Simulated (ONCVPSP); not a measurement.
Building the ONCV potential for thallium (PBE, scalar-relativistic).

Input for ONCVPSP 4.0.1:

```
# ATOM AND REFERENCE CONFIGURATION
# atsym  z   nc   nv     iexc    psfile
  Tl 81.00   13    2        4      upf
#
#   n    l    f
    1    0    2.00
    2    0    2.00
    2    1    6.00
    3    0    2.00
    3    1    6.00
    3    2   10.00
    4    0    2.00
    4    1    6.00
    4    2   10.00
    4    3   14.00
    5    0    2.00
    5    1    6.00
    5    2   10.00
    6    0    2.00
    6    1    1.00
#
# PSEUDOPOTENTIAL AND OPTIMIZATION
# lmax
    1
#
#   l,   rc,      ep,       ncon, nbas, qcut
    0    1.60    0.00    4    9    5.30
    1    1.60    0.00    4    8    5.10
#
# LOCAL POTENTIAL
# lloc, lpopt,  rc(5),   dvloc0
    1    5    1.60    0.00
#
# VANDERBILT-KLEINMAN-BYLANDER PROJECTORs
# l, nproj, debl
    0    3    3.50
    1    0    1.90
#
# MODEL CORE CHARGE
# icmod, fcfact, rcfact
    3    4.00    1.35
#
# LOG DERIVATIVE ANALYSIS
# epsh1, epsh2, depsh
   -2.00    5.00    0.02
#
# OUTPUT GRID
# rlmax, drl
    6.00    0.01
#
# TEST CONFIGURATIONS
# ncnf
    4
# nvcnf
#   n    l    f
    2
    6    0    2.00
    6    1    0.00
#
    2
    6    0    1.00
    6    1    0.00
#
    2
    6    0    2.00
    6    1    0.50
#
    2
    6    0    1.00
    6    1    2.00
#
```

Command:

```bash
oncvpsp.x < Tl.dat > Tl.out
```

Resulting log (shortened: citation, most of the input echo, consistency checks and plot data are left out):

```
ONCVPSP  (Optimized Norm-Conservinng Vanderbilt PSeudopotential)
scalar-relativistic version 4.0.1

#   n    l    f        energy (Ha)
    1    0    2.00    -3.1471668E+03
    2    0    2.00    -5.6033831E+02
    2    1    6.00    -4.8183772E+02
    3    0    2.00    -1.3374832E+02
    3    1    6.00    -1.1116036E+02
    3    2   10.00    -8.7788477E+01
    4    0    2.00    -2.9852210E+01
    4    1    6.00    -2.2449992E+01
    4    2   10.00    -1.3781815E+01
    4    3   14.00    -4.1903371E+00
    5    0    2.00    -4.8141927E+00
    5    1    6.00    -2.7965169E+00
    5    2   10.00    -5.6909593E-01
    6    0    2.00    -3.5081799E-01
    6    1    1.00    -8.7111997E-02

Reference configufation results
  iterations    24
  all-electron total energy (Ha)   -2.02459454D+04

Begin loop to  construct optimized pseudo wave functions
and semi-local pseudopoentials for all angular momenta

   Wellstate for l =  0  n =  8
     eigenvalue =   3.1492
     asymptotic potential =   3.6492
     half-point radius =  3.3369

   Wellstate for l =  0  n =  9
     eigenvalue =   6.6492
     asymptotic potential =   7.1492
     half-point radius =  3.1081

Calculating optimized projector #   1

 for l=   0

    Fraction of norm inside rc  0.131120
    Optimizing pswf for qcut=   5.31 a_B^-1,  ecut=  14.09 Ha

optimize: ERROR ps0norm > uunorm, code will stop
```

The run stopped because the continuity conditions at rc already need more norm inside rc than the all-electron wave has, so norm conservation cannot be met.

The run took about 0.39 s on one core of a shared server CPU.
